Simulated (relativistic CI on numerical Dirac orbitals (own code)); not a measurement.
## Sensitivity of the levels of Cn63+ to α and to the nuclear radius

Method of calculation: Dirac-Coulomb-Breit CI, KLI orbitals optimised for each configuration, derivatives by finite differences, unscaled Slater integrals, QED left out (own radial code, finite nucleus).

Configurations in the expansion (outside the closed core [Ar] 3d10 4p6): 4s2 4d10 4f3, 4s2 4d10 4f2 5s, 4s2 4d10 4f2 5p, 4s2 4d10 4f 5s2, 4s 4d10 4f4, 4s2 4d10 4f 5s 5p, 4s2 4d10 4f2 5d, 4s2 4d9 4f2 5s2. Levels of other configurations are missing.

With x = (α/α₀)² − 1 an excitation energy changes as ω = ω₀ + qx; K = 2q/ω₀ is the relative enhancement. Terms are leading LS components, so labels can repeat. The field-shift factor is F = δν/δ⟨r²⟩ for the transition from the lowest level.

Lowest level 4s2 4d10 4f3 4I°_9/2.

```
                Level  ω₀ (cm⁻¹)  q (cm⁻¹)      K  F (GHz/fm²)
 4s2 4d10 4f3 2D°_3/2      89291      5107  0.114         7.26
 4s2 4d10 4f3 2F°_5/2     146085      9594  0.131         13.1
4s2 4d10 4f3 4I°_11/2     337847    333600   1.98          125
 4s2 4d10 4f3 2G°_9/2     381338    330800   1.74          128
4s2 4d10 4f3 2K°_13/2     412897    333600   1.62          131
 4s2 4d10 4f3 4F°_5/2     417939    337700   1.62          132
 4s2 4d10 4f3 2G°_7/2     420516    334800   1.59          131
 4s2 4d10 4f3 4S°_3/2     420886    339100   1.61          132
4s2 4d10 4f3 2L°_15/2     451365    328900   1.46          133
 4s2 4d10 4f3 4G°_7/2     463971    343300   1.48          137
 4s2 4d10 4f3 4D°_5/2     486662    336400   1.38          136
 4s2 4d10 4f3 4D°_1/2     487021    336900   1.38          137
4s2 4d10 4f3 2I°_11/2     487663    331700   1.36          136
```

At this charge energies of transitions that change n are usually good to better than 1 %, and those within a shell (Δn = 0) to a few per cent.
